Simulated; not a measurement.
The structure below was handed to an optimiser as a first guess. [Cl5Si2]+ (intended: bonds 5 Cl–Si, 1 Si–Si), torsions set: Cl1-Si2-Si4-Cl5 = -60 deg.

```xyz
7

Cl     2.0280    -2.0524     0.1442
Si     1.3070    -0.2353     0.0145
Cl     2.5932     1.2394    -0.0432
Si    -1.0777     0.1973    -0.0226
Cl    -1.7574    -0.7721    -1.6289
Cl    -1.7910    -0.5520     1.6841
Cl    -1.3022     2.1749    -0.1482
```
Charge +1, spin multiplicity 1.

Problem. Does this structure survive relaxation with PBE0/def2-TZVP, restricted, and what comes out?

Solution. After 7 energy evaluations the energy has fallen by 0.61 kcal/mol and the intended bonds are there. The end point (Cs): very flat minimum (lowest mode 3i cm⁻¹; its symmetry is not resolved). The set torsions now read -59°.

Final geometry:
```xyz
7

Cl     1.9705    -2.0405     0.1392
Si     1.2577    -0.2051     0.0242
Cl     2.6114     1.2271    -0.0439
Si    -1.0972     0.2039    -0.0237
Cl    -1.7096    -0.7943    -1.6454
Cl    -1.7367    -0.5765     1.7036
Cl    -1.2962     2.1852    -0.1541
```

Bonds are judged by distance (1.2 times the sum of covalent radii, 1.32 for bridging hydrogen, 1.5 where pieces are held stiffly; atoms across a flat four-ring of two O, N, S or halogen bridges, and doubly bridged s-block atoms, are not joined).

The first relaxation and Hessian took very roughly 17 core-minutes.
